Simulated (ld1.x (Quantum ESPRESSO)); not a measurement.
# How hard is this silicon TM potential?

Si, norm-conserving Troullier–Martins (Kleinman–Bylander form), made with ld1.x (Quantum ESPRESSO) 7.5 (PW91, scalar-relativistic). Core [He], reference 2s2 2p6 3s2 3p1.75 (charge +0.25). Waves: 2p (bound): rc 0.65 bohr; 3d channel at 0.2 Ry: rc 0.80 bohr; 2s (bound): rc 0.75 bohr. Local part: the s channel. Core correction: none.

Occupied shells without a wave of their own: 3p, 3s. They enter only through the test configuration that unscreens the potential.

The pseudo-atom Hamiltonian at the reference potential is diagonalised in spherical Bessel functions j_l(qr) that vanish at 20 bohr, with q² up to the cutoff. All-electron valence levels (Ry): 2p -7.1927, 3p -0.4310, 2s -10.4145, 3s -0.9380.

Q: How do the lowest levels (Ry) of each channel move with the cutoff, and are there ghosts?

A:

| cutoff (Ry) | p #1 | p #2 | p #3 | d #1 | d #2 | s #1 | s #2 | s #3 | f #1 | Σ f·Δε (mRy) |
| --- | --- | --- | --- | --- | --- | --- | --- | --- | --- | --- |
| 8 | -1.1849 | -0.0783 | 0.0395 | 0.0019 | 0.0754 | -6.9526 | -0.5458 | -0.0540 | 0.0778 | 44408.1 |
| 15 | -1.9068 | -0.1221 | 0.0249 | 0.0009 | 0.0742 | -8.8387 | -0.7388 | -0.0772 | 0.0778 | 35841.5 |
| 25 | -2.6913 | -0.1678 | 0.0138 | 0.0004 | 0.0736 | -9.9633 | -0.8774 | -0.0922 | 0.0778 | 28528.8 |
| 35 | -3.3479 | -0.2054 | 0.0062 | 0.0002 | 0.0733 | -10.2882 | -0.9329 | -0.0980 | 0.0778 | 23762.3 |
| 50 | -4.0503 | -0.2460 | -0.0009 | 0.0000 | 0.0731 | -10.3581 | -0.9539 | -0.1003 | 0.0778 | 19295.2 |
| 70 | -4.7689 | -0.2884 | -0.0074 | 0.0000 | 0.0730 | -10.3624 | -0.9554 | -0.1005 | 0.0778 | 14897.4 |
| 100 | -5.6565 | -0.3418 | -0.0146 | -0.0001 | 0.0730 | -10.3895 | -0.9562 | -0.1006 | 0.0778 | 9422.7 |
| 140 | -6.4071 | -0.3882 | -0.0202 | -0.0001 | 0.0730 | -10.4106 | -0.9576 | -0.1007 | 0.0778 | 4792.7 |
| 180 | -6.8704 | -0.4165 | -0.0234 | -0.0001 | 0.0730 | -10.4127 | -0.9580 | -0.1007 | 0.0778 | 1958.6 |
| 260 | -7.1673 | -0.4330 | -0.0252 | -0.0001 | 0.0730 | -10.4137 | -0.9580 | -0.1007 | 0.0778 | 146.2 |
| 400 | -7.1910 | -0.4341 | -0.0253 | -0.0001 | 0.0730 | -10.4145 | -0.9581 | -0.1007 | 0.0778 | 0.0 |

Result: no extra level below or beside the all-electron valence levels (p, d, s, f tested); 10 mRy is reached at over 300 Ry and 1 mRy at over 300 Ry.

The potential misses its own reference levels by up to 0.3 eV. Its largest configuration-test error is -612 meV.

Timing: the calculation behind this took 2 s (wall time) on one thread (processor not recorded).
